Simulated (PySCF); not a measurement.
C₇H₈FN.
SMILES with atom numbers: `[NH2:1][CH2:2][c:3]1[cH:4][cH:5][cH:6][c:7]([F:8])[cH:9]1`

Cartesian coordinates in Å at the PBE0-D3(BJ)/def2-SVP level; atoms count from 1:
```xyz
17
C7H8FN angstrom
N     -2.711    0.075    0.482
C     -1.792    0.018   -0.642
C     -0.326    0.049   -0.270
C      0.353    1.266   -0.137
C      1.682    1.297    0.281
C      2.360    0.116    0.575
C      1.678   -1.087    0.437
F      2.317   -2.226    0.705
C      0.354   -1.138    0.021
H     -2.528   -0.701    1.117
H     -2.537    0.919    1.025
H     -2.013    0.862   -1.315
H     -2.003   -0.899   -1.217
H     -0.165    2.199   -0.372
H      2.203    2.253    0.375
H      3.402    0.109    0.899
H     -0.133   -2.112   -0.078
```

Method used: PySCF 2.14.0, delta-SCF UKS SCAN, pcX-2 on the ionised atom, pcseg-1 elsewhere, spin-free X2C. The ground state was rerun for each ionised atom, in the same mixed basis as its hole state.

```json
{"ionised atom": "C2", "basis functions": "197", "E(ground) (Eh)": "-426.12694", "E(ionised) (Eh)": "-415.41175"}
{"ionised atom": "C3", "basis functions": "197", "E(ground) (Eh)": "-426.12840", "E(ionised) (Eh)": "-415.45245"}
{"ionised atom": "C4", "basis functions": "197", "E(ground) (Eh)": "-426.12800", "E(ionised) (Eh)": "-415.46159"}
{"ionised atom": "C5", "basis functions": "197", "E(ground) (Eh)": "-426.12787", "E(ionised) (Eh)": "-415.45000"}
{"ionised atom": "C6", "basis functions": "197", "E(ground) (Eh)": "-426.12875", "E(ionised) (Eh)": "-415.45713"}
{"ionised atom": "C7", "basis functions": "197", "E(ground) (Eh)": "-426.13282", "E(ionised) (Eh)": "-415.37827"}
{"ionised atom": "C9", "basis functions": "197", "E(ground) (Eh)": "-426.12863", "E(ionised) (Eh)": "-415.45740"}
{"ionised atom": "N1", "basis functions": "197", "E(ground) (Eh)": "-426.13744", "E(ionised) (Eh)": "-411.25596"}
```

Task: Turn these total energies into binding energies.

Result: E(ionised) − E(ground), at 27.2114 eV a hartree:

| atom | environment | difference (Eh) | binding energy (eV) |
| --- | --- | --- | --- |
| C2 | sp3 carbon bound to nitrogen | 10.71519 | 291.58 |
| C3 | substituted aromatic carbon | 10.67595 | 290.51 |
| C4 | aromatic CH carbon | 10.66641 | 290.25 |
| C5 | aromatic CH carbon | 10.67787 | 290.56 |
| C6 | aromatic CH carbon | 10.67162 | 290.39 |
| C7 | aromatic C–F carbon | 10.75455 | 292.65 |
| C9 | aromatic CH carbon | 10.67123 | 290.38 |
| N1 | primary amine nitrogen | 14.88148 | 404.95 |

Task: How much do the ground-state energies differ, and what would follow from using one of them for all holes?

Result: They run from -426.1374 Eh (core basis on N1) to -426.1269 Eh (on C2), 0.0105 Eh or 0.29 eV apart, for one and the same state in different bases and grids. Pairing the ion of C2 with the ground state of N1 would put its binding energy 0.29 eV too high.

Only 1s holes are shown. Spin contamination (⟨S²⟩ against 0.75 for a pure doublet) is marked for C 1s of C7 (0.85), which makes this value less certain. Isolated species at its PBE0-D3(BJ)/def2-SVP geometry (one conformer only).

Timing: the PySCF run behind this (17 atoms in its input) took 3.6 min of wall time on one thread (processor not recorded).
